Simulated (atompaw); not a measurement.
**Plane-wave convergence, PAW (atompaw) potential for palladium**

Pd, PAW, made with atompaw 4.2.0.5 (LDA (PW92), scalar-relativistic). Core [Ar] 3d10, reference 4s2 4p6 4d10 5s0 5p0. Waves: 4s (bound); 5s (bound, empty); 4p (bound); 5p (bound, empty); 4d (bound); 4d channel at 0.75 Ry. Local part: troulliermartins scheme with l = 3 at 0 Ry, radius 1.70 bohr. Core correction: smooth core density matched at 1.85 bohr. Augmentation charge: besselshape compensation charge, radius 2.00 bohr; PAW radius 2.40 bohr; waves and projectors: bloechl.

The pseudo-atom Hamiltonian at the reference potential is diagonalised in spherical Bessel functions j_l(qr) that vanish at 20 bohr, with q² up to the cutoff. All-electron valence levels (Ry): 4s -6.2794, 5s -0.2654, 4p -3.7750, 5p -0.0262, 4d -0.3167.

Question: How do the lowest levels (Ry) of each channel move with the cutoff, and are there ghosts?

Answer:

```json
{"cutoff (Ry)": "8", "s #1": "-0.4856", "s #2": "-0.0140", "s #3": "0.0690", "p #1": "-0.0725", "p #2": "0.0527", "d #1": "0.0680", "f #1": "0.1149", "Σ f·Δε (mRy)": "37649.7"}
{"cutoff (Ry)": "12", "s #1": "-2.6414", "s #2": "-0.2291", "s #3": "0.0263", "p #1": "-0.1279", "p #2": "0.0447", "d #1": "0.0678", "f #1": "0.1149", "Σ f·Δε (mRy)": "33003.2"}
{"cutoff (Ry)": "18", "s #1": "-5.0347", "s #2": "-0.2502", "s #3": "0.0247", "p #1": "-1.4334", "p #2": "-0.0062", "d #1": "0.0668", "f #1": "0.1149", "Σ f·Δε (mRy)": "20373.3"}
{"cutoff (Ry)": "30", "s #1": "-6.1569", "s #2": "-0.2609", "s #3": "0.0237", "p #1": "-3.3561", "p #2": "-0.0229", "d #1": "-0.0205", "f #1": "0.1149", "Σ f·Δε (mRy)": "5720.0"}
{"cutoff (Ry)": "40", "s #1": "-6.2577", "s #2": "-0.2647", "s #3": "0.0233", "p #1": "-3.6913", "p #2": "-0.0251", "d #1": "-0.2286", "f #1": "0.1149", "Σ f·Δε (mRy)": "1426.5"}
{"cutoff (Ry)": "50", "s #1": "-6.2595", "s #2": "-0.2653", "s #3": "0.0233", "p #1": "-3.7658", "p #2": "-0.0257", "d #1": "-0.2985", "f #1": "0.1149", "Σ f·Δε (mRy)": "276.0"}
{"cutoff (Ry)": "60", "s #1": "-6.2659", "s #2": "-0.2653", "s #3": "0.0233", "p #1": "-3.7726", "p #2": "-0.0258", "d #1": "-0.3135", "f #1": "0.1149", "Σ f·Δε (mRy)": "72.7"}
{"cutoff (Ry)": "80", "s #1": "-6.2760", "s #2": "-0.2654", "s #3": "0.0233", "p #1": "-3.7734", "p #2": "-0.0258", "d #1": "-0.3165", "f #1": "0.1149", "Σ f·Δε (mRy)": "17.7"}
{"cutoff (Ry)": "110", "s #1": "-6.2792", "s #2": "-0.2654", "s #3": "0.0233", "p #1": "-3.7747", "p #2": "-0.0258", "d #1": "-0.3166", "f #1": "0.1149", "Σ f·Δε (mRy)": "2.5"}
{"cutoff (Ry)": "140", "s #1": "-6.2794", "s #2": "-0.2654", "s #3": "0.0233", "p #1": "-3.7749", "p #2": "-0.0258", "d #1": "-0.3167", "f #1": "0.1149", "Σ f·Δε (mRy)": "0.4"}
{"cutoff (Ry)": "180", "s #1": "-6.2794", "s #2": "-0.2654", "s #3": "0.0233", "p #1": "-3.7750", "p #2": "-0.0258", "d #1": "-0.3167", "f #1": "0.1149", "Σ f·Δε (mRy)": "0.0"}
{"cutoff (Ry)": "400", "s #1": "-6.2794", "s #2": "-0.2654", "s #3": "0.0233", "p #1": "-3.7750", "p #2": "-0.0258", "d #1": "-0.3167", "f #1": "0.1149", "Σ f·Δε (mRy)": "0.0"}
```

Result: no extra level below or beside the all-electron valence levels (s, p, d, f tested); 10 mRy is reached at 90 Ry and 1 mRy at 140 Ry.

Cost: the atompaw run behind this needed 4.8 s on one thread (processor not recorded).
